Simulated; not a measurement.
Species: the protactinium ion Pa+. Configuration: [Rn] 5f2 7s2 (the NIST ground configuration). All-electron calculation, Dirac Kohn-Sham, BLYP, spin-unpolarised, spherical densities, point nucleus; open shells fill j = l - 1/2 first. Program: a radial shooting solver on a logarithmic mesh with Libxc functionals.

Unscreened Slater integrals over Kohn-Sham orbitals (eV). Large and small components are both included. Empty in this configuration: 5f7/2.

\begin{tabular}{lr}
integral & value \\ \hline
F0(5f5/2,5f5/2) & 16.198 \\
F2(5f5/2,5f5/2) & 7.8424 \\
F4(5f5/2,5f5/2) & 5.0366 \\
F0(5f5/2,7s1/2) & 8.0642 \\
G3(5f5/2,7s1/2) & 0.68863 \\
F0(5f5/2,6p3/2) & 13.874 \\
F2(5f5/2,6p3/2) & 6.3843 \\
G2(5f5/2,6p3/2) & 4.6435 \\
G4(5f5/2,6p3/2) & 3.3499 \\
F0(5f5/2,6p1/2) & 15.072 \\
G2(5f5/2,6p1/2) & 5.7879 \\
F0(5f5/2,5f7/2) & 15.954 \\
F2(5f5/2,5f7/2) & 7.7072 \\
F4(5f5/2,5f7/2) & 4.9445 \\
G2(5f5/2,5f7/2) & 7.7001 \\
G4(5f5/2,5f7/2) & 4.9409 \\
G6(5f5/2,5f7/2) & 3.5949 \\
F0(7s1/2,7s1/2) & 6.4978 \\
F0(7s1/2,6p3/2) & 7.8585 \\
G1(7s1/2,6p3/2) & 0.95653 \\
F0(7s1/2,6p1/2) & 7.9908 \\
G1(7s1/2,6p1/2) & 0.58784 \\
F0(7s1/2,5f7/2) & 8.0339 \\
G3(7s1/2,5f7/2) & 0.73604 \\
F0(6p3/2,6p3/2) & 12.737 \\
F2(6p3/2,6p3/2) & 6.9578 \\
F0(6p3/2,6p1/2) & 13.497 \\
G2(6p3/2,6p1/2) & 6.9850 \\
F0(6p3/2,5f7/2) & 13.730 \\
F2(6p3/2,5f7/2) & 6.3838 \\
G2(6p3/2,5f7/2) & 4.7431 \\
G4(6p3/2,5f7/2) & 3.4049 \\
F0(6p1/2,6p1/2) & 14.477 \\
F0(6p1/2,5f7/2) & 14.889 \\
G4(6p1/2,5f7/2) & 4.1286 \\
F0(5f7/2,5f7/2) & 15.720 \\
F2(5f7/2,5f7/2) & 7.5826 \\
F4(5f7/2,5f7/2) & 4.8607 \\
F6(5f7/2,5f7/2) & 3.5349 \\
\end{tabular}

The run behind this took 4 s (wall time) on one thread (processor not recorded).
